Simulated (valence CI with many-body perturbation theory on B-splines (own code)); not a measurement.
## Questions on Sg¹⁰¹⁺

Method: valence CI with perturbative core correlation (CI+MBPT): three valence electrons over a frozen Dirac-Fock core [He], radial functions for each j: 9 s, 9 p, 8 d, 6 f, 3 g, 1 h, with the one-electron correlation potential Σ1 (screened to all orders), the two-electron term Σ2, the three-electron term Σ3, Breit, model QED; selected single and double excitations, second order for the rest, scaled by the run's own slope (own B-spline code, finite nucleus).

The last digits are not significant, and no measured levels were compared; by estimate large intervals hold to a few tenths of a per cent, small ones and those within an open d or f shell to about a per cent.

Levels are named by their leading jj configuration (3d3/2^4 stands for four electrons in 3d with j = 3/2), which in mixed levels can hold well under half, so a name can repeat and another be missing.

Rates and lifetimes use the calculated energies. Strong lines usually hold to 10 to 20 %, long lifetimes can be off by a factor of two.

Problem. What is the ground level?

Solution. (2s^2 2p1/2) J=1/2, composition 100 % 2s2 2p 2P°, g = 0.544.

Problem. Where does the other parity begin?

Solution. At (2s 2p1/2^2) J=1/2, 508 eV.

Problem. What is the ionisation energy?

Solution. 45678 eV; NIST lists 45700 ± 500 eV (theoretical).

Problem. What are the static dipole polarisabilities of the lowest levels?

Solution. (2s^2 2p1/2) J=1/2 2.12e-05 bohr³, of which the core gives 3.20e-08.

Problem. How well does LS coupling describe the low levels?

Solution. Among the lowest 20 levels the leading LS term, summed over configurations, holds 76 % on average. For single configurations the figures are 75 % in LS and 99 % in jj coupling. Terms mix most in the J = 1/2 level at 508 eV, where the leading one holds 46 %.

Problem. Name the longest-lived excited levels whose lifetime is computed, and their main decay.

Solution. (2s 2p1/2^2) J=1/2 at 508 eV lives 17.1 ps, mostly by E1 to (2s^2 2p1/2) J=1/2; (2s 2p1/2 2p3/2) J=5/2 at 8826 eV lives 8.49 ps, mostly by E2 to (2s 2p1/2^2) J=1/2.

Problem. Among levels below 30584 eV, which E1 lines absorb most strongly from the ground level?

Solution. to (2s^2 3d3/2) J=3/2 at 0.04258 nm, f = 0.419; to (2s 2p1/2 2p3/2) J=3/2 at 0.1383 nm, f = 0.355; to (2s 2p1/2 3p1/2) J=3/2 at 0.04615 nm, f = 0.184.

Time and hardware: the run behind this took 10 s of wall time on one thread of Arm Neoverse V1. The host was shared with other jobs, which can slow a run.
